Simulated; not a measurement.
All-electron atom: Th0.75+ in [Rn] 6d(up 1, down 1) 7s(up 1, down 0.25) (fractional occupations, a model configuration). Method: scalar-relativistic Kohn-Sham, PBE, spin-polarised, spherical densities, finite nucleus; Fermi nuclear charge, rms radius 5.7848 fm; computed with a radial shooting solver on a logarithmic mesh with Libxc functionals.

Radial electron density D(r) = 4 pi r^2 rho(r):

r (bohr)  D(r) (e/bohr)   spin D(r)
0.002329          55.31     0.00102
0.002711          64.87     0.00117
0.003182          75.76     0.00132
0.003734          87.17     0.00146
0.004381          98.59     0.00157
0.005142          109.3     0.00162
0.006034          118.5     0.00159
0.007024          125.0     0.00146
0.008243          128.6     0.00121
0.009673          128.7    0.000852
0.01135           125.5    0.000428
0.01332           120.3   0.0000254
0.01563           115.4   -0.000225
0.01835           113.7   -0.000170
0.02136           117.6    0.000271
0.02506           128.8     0.00114
0.02941           145.5     0.00220
0.03451           163.0     0.00301
0.0405            174.3     0.00303
0.04753           173.9     0.00199
0.05533           162.8    0.000393
0.06493           147.0   -0.000765
0.0762            138.7  -0.0000665
0.08942           145.0     0.00262
0.1049            160.4     0.00531
0.1231            168.2     0.00514
0.1434            156.3     0.00209
0.1682            128.1   -0.000199
0.1974            104.7     0.00289
0.2317            102.9     0.00905
0.2719            115.3     0.00965
0.3191            118.4     0.00242
0.3714            101.2    -0.00107
0.4359            71.77     0.00924
0.5115            48.92      0.0235
0.6003            39.36      0.0196
0.7044            35.82   -0.000576
0.8266            30.14    -0.00372
0.9701            21.85      0.0286
1.129             15.07      0.0624
1.325             10.90      0.0553
1.555             8.699     0.00618
1.825             6.811     -0.0223
2.142             4.808      0.0275
2.513             3.089       0.142
2.926             1.978       0.245
3.434             1.264       0.287
4.029            0.7905       0.246
4.729            0.4396       0.158
5.549            0.2020      0.0772
6.512           0.07337      0.0287
7.581           0.02155     0.00841
8.896          0.004254     0.00161
10.44         0.0005695    0.000200

D(r) has 4 maxima, at r = 0.00893, 0.0435, 0.122, 0.302 bohr, and minima at 0.0179, 0.0774, 0.216 bohr, inside which lie 1.85, 10.90, 30.04 electrons.

Timing: the calculation behind this needed 0.44 s (wall time) on one thread of Arm Neoverse N1. The host was shared with other jobs, which can slow a run.
